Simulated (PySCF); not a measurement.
Structure problem from calculated spectra and properties.

Formula: C5H12O3.

* UV, first state: lowest singlet excitation: 6.88 eV (180 nm, f = 0.017) [TDDFT PBE0/def2-SVPD]
* Dipole: 1.14 D [PBE0/def2-SVPD]
* NMR, other nuclei: isotropic shieldings of nuclei other than C and H, by class: 291 (2 O), 318 (1 O) ppm [GIAO PBE0/pcSseg-1]
* UV, strongest line: among the 6 lowest singlet transitions: S4 at 7.58 eV (164 nm, f = 0.024) [TDDFT PBE0/def2-SVPD]
* Rotational structure: rotational constants A, B, C: 3.265, 1.323, 1.128 GHz [GFN2-xTB]
* Polarisability: 76.4 au [PBE0/def2-SVPD]
* 1H NMR: chemical shifts (computed TMS as zero) by class: 4.86 (1 H), 3.61 (2 H), 3.55 (3 H), 3.52 (6 H) ppm [GIAO PBE0/pcSseg-1]
* 13C NMR: chemical shifts (computed TMS as zero) by class: 101.6 (1 C), 73.3 (1 C), 59.8 (1 C), 52.9 (2 C) ppm [GIAO PBE0/pcSseg-1]
* Triplet: lowest triplet excitation (Tamm–Dancoff): 6.75 eV [TDA PBE0/def2-SVPD]

The electronic properties come from PySCF, for the isolated species, density fitting. Levels stand in brackets. NMR shifts are as computed; neighbouring signals can stand in another order in a measured spectrum. The structure is a single GFN2-xTB conformer in the gas phase; no vibrational or solvent corrections. NMR classes are plain means over equivalent atoms (diastereotopic ones count apart unless rotation or inversion swaps them), as if these changed places fast.

Question: Give a SMILES that accounts for the data.

Answer: Numbering: `[CH3:1][O:2][CH2:3][CH:4]([O:5][CH3:6])[O:7][CH3:8]`. Its formula, C5H12O3, gives 0 degrees of unsaturation, so no ring and no π bond. 5 carbons fall into 4 classes; from least to most shielded: sp3 carbon bearing two oxygens [C4] (101.6 ppm), sp3 carbon bound to oxygen [C3] (73.3 ppm), methoxy carbon [C1] (59.8 ppm), methoxy carbon [C6/C8] (52.9 ppm, 2 C, up to 7.2 ppm apart in this geometry). Hydrogen classes from least to most shielded: 1 H on an sp3 carbon bearing two oxygens, C4 (4.86 ppm), 2 H on an sp3 carbon bound to oxygen, C3 (3.61 ppm, a mean of values up to 0.7 ppm apart in this geometry), 3 H on a methoxy carbon, C1 (3.55 ppm, a mean of values up to 0.8 ppm apart in this geometry), 6 H on 2 methoxy carbons, C6/C8 (3.52 ppm, a mean of values up to 0.8 ppm apart in this geometry). The other shieldings belong to: 291 ppm, ether oxygen [O5/O7]; 318 ppm, ether oxygen [O2]. The optimised geometry has point group C1 and is an asymmetric top. Structure: `COCC(OC)OC` (1,1,2-trimethoxyethane). Computed isomers that give other values at the same levels: `CCOC(OC)OC` (13C chemical shifts (computed TMS as zero) by class: 122.3 (1 C), 64.8 (1 C), 55.0 (2 C), 16.9 (1 C) ppm). The assignments are read from this structure; whether some other isomer fits the data as well wasn't checked.

Shape of the structure used: `[CH3:1][O:2][CH2:3][CH:4]([O:5][CH3:6])[O:7][CH3:8]`: C1–O2–C3–C4 66°, O2–C3–C4–O5 163°, C3–C4–O5–C6 169°, C3–C4–O7–C8 56°.

Wall-clock times with 20 atoms in the input: PBE0/pcSseg-1 NMR shielding (2 runs), 27 to 39 s each; TDDFT PBE0/def2-SVPD, 65 s. They ran on one thread of Arm Neoverse V1 (where recorded). This isn't a like-for-like benchmark. Some hosts were shared with other jobs.
